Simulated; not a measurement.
Computed with an electronic-structure code on PBE0-D4/def2-TZVP structures; ΔE is electronic, products minus reactants. CCSD(T)/CBS adds triple-zeta CCSD(T) − MP2 to the extrapolated MP2 energy (def2 sets, frozen cores). Functionals use def2-TZVPP. B3LYP here is the variant with VWN-RPA as its local correlation; programs differ in this. One conformer a species, not always the lowest.

`C/C=C/C(F)F` + `C[SiH](O)O` → `CO[SiH](C)O` + `C=CC(F)F`  (substitution at a C–C bond)

`C/C=C/C(F)F`:

Cartesian coordinates in Å:
```
C -1.629 -0.895 0.623
C -0.267 -0.598 0.106
C 0.235 0.619 -0.045
C 1.601 0.897 -0.564
F 1.529 1.738 -1.637
F 2.225 -0.233 -0.980
H -1.576 -1.522 1.519
H -2.208 -1.457 -0.116
H -2.178 0.016 0.870
H 0.352 -1.449 -0.167
H -0.338 1.504 0.216
H 2.254 1.380 0.174
```

`C[SiH](O)O`:

```xyz
10

C    -1.023    0.528    0.717
Si    0.433    0.139   -0.359
O     1.530   -0.577    0.639
O     0.042   -0.818   -1.640
H    -1.418   -0.379    1.183
H    -0.736    1.214    1.517
H    -1.823    0.992    0.136
H     1.015    1.342   -1.004
H     2.385   -0.795    0.265
H    -0.405   -1.646   -1.455
```

`CO[SiH](C)O`:

Z-matrix (Å, degrees):
```
C
O 1 1.406
H 1 1.098 2 111.7
H 1 1.092 2 108.6 3 119.3
H 1 1.096 2 111.3 3 -121.6
Si 2 1.640 1 123.5 3 48.9
O 6 1.648 2 112.4 1 63.2
C 6 1.845 2 106.7 1 -178.4
H 6 1.494 2 108.0 1 -55.4
H 7 0.957 6 117.8 2 -90.8
H 8 1.093 6 110.1 2 -63.8
H 8 1.092 6 110.8 2 176.6
H 8 1.092 6 110.8 2 55.9
```

`C=CC(F)F`:

```xyz
9

C    -0.093    1.391   -0.018
C     0.297    0.219    0.452
C    -0.005   -1.082   -0.210
F    -0.852   -0.929   -1.255
F    -0.602   -1.923    0.681
H    -0.674    1.467   -0.929
H     0.155    2.311    0.498
H     0.882    0.135    1.363
H     0.893   -1.590   -0.581
```

CCSD(T)/CBS gives +17.0 kcal/mol.

Problem. Another level gave +15.8 kcal/mol. Which?
A. MP2/def2-TZVPP
B. B3LYP/def2-TZVPP
C. r2SCAN-D4/def2-TZVPP
D. HF/def2-TZVPP

Solution. B. B3LYP 15.8, r2SCAN-D4 17.0, MP2/def2-TZVPP 18.1, HF/def2-TZVPP 14.4 kcal/mol.

Largest T1 diagnostic among the species: 0.012.

In def2-TZVPP, CCSD(T) changes the Hartree–Fock value by +2.1 kcal/mol (the triples alone add +0.2 kcal/mol) and MP2 changes it by +3.7 kcal/mol.

CCSD(T)/CBS has its own doubt, a few kJ/mol and more with outer-core shells, so smaller differences from it don't rank the levels.

Wall-clock times of runs on species here (9 to 13 atoms): PBE0-D4/def2-TZVPP single point (4 runs), 1.9 to 13 s each on 2 to 4 threads, plus one NVIDIA H100 GPU for one of the runs; r2SCAN-D4/def2-TZVPP single point (4 runs), 3.2 to 18 s each on 2 to 4 threads, plus one NVIDIA H100 GPU for one of the runs; CCSD(T)/def2-TZVPP single point (4 runs), 9.6 s to 5.3 min each on 2 to 4 threads, plus one NVIDIA H100 GPU for one of the runs; PBE0-D4/def2-TZVP vibrational analysis (3 runs), 1.7 to 2.9 min each on 2 to 4 threads. They ran on AMD EPYC 7R13 or Arm Neoverse V1 (where recorded). Some hosts and some GPUs were shared with other jobs. The program was a development build.
